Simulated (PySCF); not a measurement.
[Ce(CO3)]2+ at several levels of theory

Computed with PySCF 2.14.0 (density fitting, no spin-orbit coupling) at the geometry relaxed with PBE0:

```xyz
5
[Ce(CO3)]2+ (singlet)
Ce    0.0700    0.0000   -0.8648
O     1.7453    0.0000   -0.8752
O    -0.5300    0.0000    1.4016
C    -0.6922    0.0000    2.5904
O    -0.8527    0.0000    3.7080
```

| level | basis | state | HOMO (eV) | gap (eV) | charge on Ce1 (e) | population of f-type functions on Ce1 (core shells left out) | dipole about the centre of mass (D) | largest force component (eV/Å) |
| --- | --- | --- | --- | --- | --- | --- | --- | --- |
| PBE0 | Ce def2-SVP with ECP28, O def2-SVP, C def2-SVP | singlet | -20.87 | 5.24 | 1.70 | 0.99 | 4.11 | 0.01 |
| CAM-B3LYP | the same | singlet | -22.23 | 7.97 | 1.70 | 1.00 | 4.19 | 0.29 |
| TPSS | the same | singlet | -19.37 | 2.03 | 1.65 | 1.10 | 3.78 | 1.99 |

Charges are Mulliken's, which hang on the basis. The relaxation used the grid (50, 194), these runs (75, 302) or, all-electron (x2c bases, spin-free X2C Hamiltonian), (99, 590).

Task: What does PBE0 with Ce def2-TZVP with ECP28, O def2-TZVP, C def2-TZVP give here?

Result: state singlet, HOMO (eV) -20.82, gap (eV) 5.20, charge on Ce1 (e) 1.87, population of f-type functions on Ce1 (core shells left out) 0.98, dipole about the centre of mass (D) 4.03, largest force component (eV/Å) 0.34. Time: 45 s on 4 threads of Intel(R) Xeon(R) Processor @ 2.50GHz (Skylake/Cascade Lake), with other jobs on the host, from free ions and atoms.

In the first row's basis the gap widens with exact exchange: 2.0 eV for TPSS (none); 5.2 eV for PBE0 (a fixed share); 8.0 eV for CAM-B3LYP (rising or full at long range).

On relaxing from the template, bonds within or between ligands changed, so the formula names the start rather than the bonding at the end. No other spin state of this charge was computed.
